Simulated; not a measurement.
Reactions of C3H8S2 (`CSC(C)S`).

Calculated with an electronic-structure code (gas phase, PBE0-D4/def2-TZVP geometries, no zero-point term in ΔE). CBS: MP2 limit from def2 TZ/QZ plus the TZ coupled-cluster correction, frozen cores. This one scheme is used for every species, atoms too. DFT in def2-TZVPP. B3LYP here is the variant with VWN-RPA as its local correlation; programs differ in this. No spin–orbit coupling; open shells (•) take unrestricted orbitals. Spin–orbit coupling would lower the free atoms: a little for C, S. Each species was taken in one conformer, which may not be the lowest.

| reaction | B2PLYP (eV) | MP2/CBS(def2) (eV) | B3LYP-D4 (eV) | r2SCAN-D4 (eV) | CCSD(T)/CBS(def2) (eV) |
| --- | --- | --- | --- | --- | --- |
| `CSC(C)S` + H–F → `CSC(C)F` + H₂S | 0.11 | 0.43 | 0.10 | 0.07 | 0.27 |
| `CSC(C)S` + `C=C=CO` → `C=C=COC` + `CSCS` | 0.35 | 0.48 | 0.34 | 0.37 | 0.43 |
| `CSC(C)S` + `NO` → `CON` + `CSCS` | 0.35 | 0.52 | 0.34 | 0.36 | 0.45 |
| `CSC(C)S` + NH₃ → `CSC(C)N` + H₂S | 0.06 | 0.19 | 0.06 | 0.05 | 0.11 |
| `CSC(C)S` + H₂O → `CC(O)S` + CH₃SH | 0.34 | 0.61 | 0.37 | 0.36 | 0.47 |
| `CSC(C)S` + `N[SiH3]` → `CC(S)N[SiH3]` + CH₃SH | 0.16 | 0.27 | 0.13 | 0.16 | 0.20 |
| `CSC(C)S` → `[CH2]` (triplet) + `CSCS` | 4.40 | 4.71 | 4.42 | 4.27 | 4.55 |
| `CSC(C)S` + H₂ → `CSCS` + CH₄ | -0.78 | -0.61 | -0.74 | -0.72 | -0.67 |
| `CSC(C)S` → 3 C• + 8 H• + 2 S• | 47.95 | 49.16 | 48.55 | 48.77 | 48.64 |
| `CSC(C)S` + H₂O → `CSC(O)S` + CH₄ | 0.31 | 0.51 | 0.28 | 0.27 | 0.44 |

Largest T1 diagnostic: 0.013, for `C=C=CO`.

Wall times of runs on species here (2 to 14 atoms): PBE0-D4/def2-TZVPP single point (20 runs), 0.05 to 7 s each; PBE0-D4/def2-TZVP vibrational analysis (14 runs), 0.15 s to 3.7 min each. They ran on 2 to 4 threads of various AMD EPYC, Arm Neoverse and Intel Xeon processors (where recorded). Some hosts were shared, so the times are rough. The program was a development build.
